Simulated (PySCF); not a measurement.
Species: C4H6F2O.
Atom-mapped SMILES: `[CH3:1][O:2]/[C:3]([F:4])=[C:5](\[CH3:6])[F:7]` (hydrogens: H8, H9, H10 on C1; H11, H12, H13 on C6)

Structure used (PBE0-D3(BJ)/def2-SVP), in Å, numbered top down from 1:
```xyz
13
C4H6F2O angstrom
C     -2.1172   -0.0391    0.0372
O     -0.9674   -0.6212   -0.5543
C     -0.0995    0.2389   -1.0840
F     -0.5940    0.9962   -2.0630
C      1.1834    0.3270   -0.7169
C      1.8368   -0.4415    0.3674
F      1.9884    1.1538   -1.3974
H     -2.7254   -0.8644    0.4266
H     -1.8331    0.6317    0.8660
H     -2.7018    0.5260   -0.7044
H      2.3059    0.2403    1.0950
H      1.1044   -1.0718    0.8859
H      2.6323   -1.0878   -0.0384
```

Computed with TDDFT CAM-B3LYP/def2-SVPD, vertical, gas phase, core orbitals frozen in the response in PySCF.

| state | λ (nm) | E (eV) | f | main configurations (H = HOMO, L = LUMO) |
| --- | --- | --- | --- | --- |
| S1 | 201.0 | 6.17 | 0.0080 | H→L (80%) |
| S2 | 175.3 | 7.07 | 0.031 | H→L+2 (43%), H→L+3 (16%), H→L+4 (9%) |
| S3 | 172.5 | 7.19 | 0.317 | H→L+1 (82%) |
| S4 | 164.7 | 7.53 | 0.125 | H→L+2 (42%), H→L+4 (30%), H→L+3 (10%) |
| S5 | 161.6 | 7.67 | 0.068 | H→L+3 (53%), H→L+4 (33%) |
| S6 | 154.2 | 8.04 | 0.010 | H→L+5 (34%), H→L+7 (30%), H→L+4 (20%) |

The lowest singlet lies at 6.17 eV (201 nm, ultraviolet) and is weak; its leading configuration is HOMO→LUMO (80%). The strongest level in the table is S3 at 7.19 eV (172 nm, f = 0.317). Löwdin shares by element: HOMO carbon 55% or more, oxygen 13%, fluorine 11% or more (atoms not listed hold the other 21%); LUMO carbon 56% (atoms not listed hold the other 44%). Orbital energies (eV): HOMO-3 -12.35, HOMO-2 -12.04, HOMO-1 -10.73, HOMO -8.08, LUMO 1.06, LUMO+1 1.70, LUMO+2 2.03. Of the 6 states listed, 5 reach f = 0.01 and none stays under 0.0005. The oscillator strengths of these states sum to 0.558; summed over the whole spectrum of an exact calculation they would give the number of electrons, 56 (Thomas–Reiche–Kuhn). The window holds the lowest 6 singlets.

Hardware: one thread, Intel Xeon at 2.50 GHz (x86_64), shared host with 64 logical CPUs at a one-minute load of 59. Cost: 89 s wall (with the writing of density and orbital grids), 0.92 GiB resident at most.

One conformer stands for the species.
